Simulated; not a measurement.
Reaction (substitution at a C–O bond): `BOC(C)[SiH3]` + HI → `CC([SiH3])I` + `BO`

Program: an electronic-structure code. Geometries: PBE0-D4/def2-TZVP. ΔE: electronic, gas phase. CCSD(T)/CBS is the MP2 limit (def2-TZVPP, def2-QZVPP) plus CCSD(T) − MP2 in def2-TZVPP, frozen cores. This one scheme is used for every species. Functionals use def2-TZVPP. B3LYP here is the variant with VWN-RPA as its local correlation; programs differ in this. Elements past krypton have def2 core potentials. For I outer-core shells are correlated without core-valence functions, which leaves a few kJ/mol of doubt a bond. Each species was taken in one conformer, which may not be the lowest.

```tsv
species	B3LYP energy (Eh)
`BOC(C)[SiH3]`	-471.32517
HI	-298.40577
`CC([SiH3])I`	-667.78479
`BO`	-101.96141
```

(1) Work out ΔE.

Largest T1 diagnostic among the species: 0.014.

Answers

(1) ΔE = (-667.78479) + (-101.96141) − (-471.32517) − (-298.40577) = -0.01526 Eh = -9.6 kcal/mol. CCSD(T)/CBS gives -13.9 kcal/mol.

In def2-TZVPP, CCSD(T) changes the Hartree–Fock value by −3.0 kcal/mol (the triples alone add −0.7 kcal/mol) and MP2 changes it by −6.3 kcal/mol. The D4 term adds −0.9 kcal/mol with B3LYP and −0.3 kcal/mol with PBE0; it sums over pairs of atoms, weighted by their polarisabilities, and B3LYP, whose exchange is more repulsive, gets the larger term.

Wall-clock times of runs on species here (2 to 14 atoms): PBE0-D4/def2-TZVPP single point (4 runs), 0.35 to 4.8 s each; CCSD(T)/def2-TZVPP single point (4 runs), 0.8 s to 4.4 min each. They ran on 2 to 4 threads of Arm Neoverse V1 or Arm Neoverse V2 (where recorded). Some hosts were shared with other jobs. The program was a development build.
